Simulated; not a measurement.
Values are calculated unless marked as measured or tabulated.
Coulomb parameter of the 5f shell of the americium ion Am2+ in the model configuration [Rn] 5f5 7p2, as a second difference U = [E(n + 0.25) + E(n - 0.25) - 2 E(n)] / (0.25)^2 with all orbitals relaxed. "Bare": the charge of the atom changes with n. "Screened": the 7p shell takes up the change at fixed total charge, which measures U(5f,5f) + U(7p,7p) - 2 U(5f,7p). Level of theory: Dirac Kohn-Sham, PBE, spin-unpolarised, spherical densities, finite nucleus; open shells are shared between the two j in proportion to 2j + 1; Fermi nuclear charge, rms radius 5.9048 fm (a radial shooting solver on a logarithmic mesh with Libxc functionals).

start: configuration [Rn] 5f5 7p2; E - E(n) (eV) 0.000
bare +0.25: configuration [Rn] 5f5.25 7p2; E - E(n) (eV) -6.914
bare -0.25: configuration [Rn] 5f4.75 7p2; E - E(n) (eV) 7.788
screened +0.25: configuration [Rn] 5f5.25 7p1.75; E - E(n) (eV) -3.778
screened -0.25: configuration [Rn] 5f4.75 7p2.25; E - E(n) (eV) 4.129

U(bare) = 13.981 eV, U(screened by 7p) = 5.614 eV.

Time and hardware: 5 timed runs behind this needed 0.21 to 0.22 s of wall time each (median 0.22 s), on one thread (processor not recorded).
